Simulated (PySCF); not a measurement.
# Isomerisation enthalpies of C8H16

**Experimental background.**

From CRC Handbook of Chemistry and Physics, for the gas at 298.15 K: enthalpy of formation of `C[C@@H]1CCC[C@H](C)C1` (cis-1,3-dimethylcyclohexane) -184.6 kJ/mol; enthalpy of formation of `C[C@H]1CC[C@H](C)CC1` (trans-1,4-dimethylcyclohexane) -184.5 kJ/mol; enthalpy of formation of `CC1(C)CCCCC1` (1,1-dimethylcyclohexane) -180.9 kJ/mol; enthalpy of formation of `C[C@@H]1CCC[C@@H](C)C1` -176.5 kJ/mol; enthalpy of formation of `CCC1CCCCC1` -171.5 kJ/mol; enthalpy of formation of `C1CCCCCCC1` (cyclooctane) -124.4 kJ/mol; enthalpy of formation of `C=C(C)CC(C)(C)C` (diisobutylene) -110.5 kJ/mol; enthalpy of formation of `C=CCCCCCC` (1-octene) -81.3 kJ/mol.

The runs below try to reproduce these values; the comparison stands at the end.

Differences of these values give the isomerisation enthalpies. Geometries: PBE0-D3(BJ)/def2-SVP; runs in PySCF, gas phase, with a dispersion term only where the level names one. Total electronic energies (Eh):

```json
{"SMILES": "C[C@@H]1CCC[C@H](C)C1", "PBE0-D3(BJ)/def2-SVP": "-313.92170"}
{"SMILES": "C[C@H]1CC[C@H](C)CC1", "PBE0-D3(BJ)/def2-SVP": "-313.92181"}
{"SMILES": "CC1(C)CCCCC1", "PBE0-D3(BJ)/def2-SVP": "-313.91948"}
{"SMILES": "C[C@@H]1CCC[C@@H](C)C1", "PBE0-D3(BJ)/def2-SVP": "-313.91893"}
{"SMILES": "CCC1CCCCC1", "PBE0-D3(BJ)/def2-SVP": "-313.91835"}
{"SMILES": "C1CCCCCCC1", "PBE0-D3(BJ)/def2-SVP": "-313.90255"}
{"SMILES": "C=C(C)CC(C)(C)C", "PBE0-D3(BJ)/def2-SVP": "-313.87966"}
{"SMILES": "C=CCCCCCC", "PBE0-D3(BJ)/def2-SVP": "-313.87289"}
```

Zero-point and thermal terms are left out, so the computed numbers are electronic energies.

**Comparison with experiment**

Relative to `C[C@@H]1CCC[C@H](C)C1`, the lowest by measurement, in kJ/mol (measured: enthalpies at 298.15 K; computed: electronic energies):

```tsv
SMILES	measured	PBE0-D3(BJ)/def2-SVP
C[C@@H]1CCC[C@H](C)C1	0.0	0.0
C[C@H]1CC[C@H](C)CC1	0.1	-0.3
CC1(C)CCCCC1	3.7	5.8
C[C@@H]1CCC[C@@H](C)C1	8.1	7.3
CCC1CCCCC1	13.1	8.8
C1CCCCCCC1	60.2	50.3
C=C(C)CC(C)(C)C	74.1	110.4
C=CCCCCCC	103.3	128.2
```

Measured values: -184.6 kJ/mol (298.15 K; CRC Handbook of Chemistry and Physics) for the first row; the others come from the same table. Mean unsigned miss over the other isomers: PBE0-D3(BJ)/def2-SVP 11.2 kJ/mol. The two lowest measured values lie only 0.1 kJ/mol apart, so their order may not be settled by the table. One conformer stands for `C[C@@H]1CCC[C@H](C)C1`, `C[C@H]1CC[C@H](C)CC1`, `C[C@@H]1CCC[C@@H](C)C1`, `CCC1CCCCC1`, `C1CCCCCCC1`, `C=C(C)CC(C)(C)C` and `C=CCCCCCC`, not necessarily the lowest, while the measurement averages over conformers. Where a level misses, the cause wasn't examined.

Conformer computed: `[CH2:1]=[C:2]([CH3:3])[CH2:4][C:5]([CH3:6])([CH3:7])[CH3:8]`: C1–C2–C4–C5 -88°, C2–C4–C5–C6 66°.

Timing: 8 timed runs behind this (PBE0-D3(BJ)/def2-SVP geometry optimisation; inputs of 24 atoms) needed 72 to 93 s of wall time each (median 83 s), on one thread of AMD EPYC 9R45 (where recorded). Some hosts were shared with other jobs, which can slow a run.
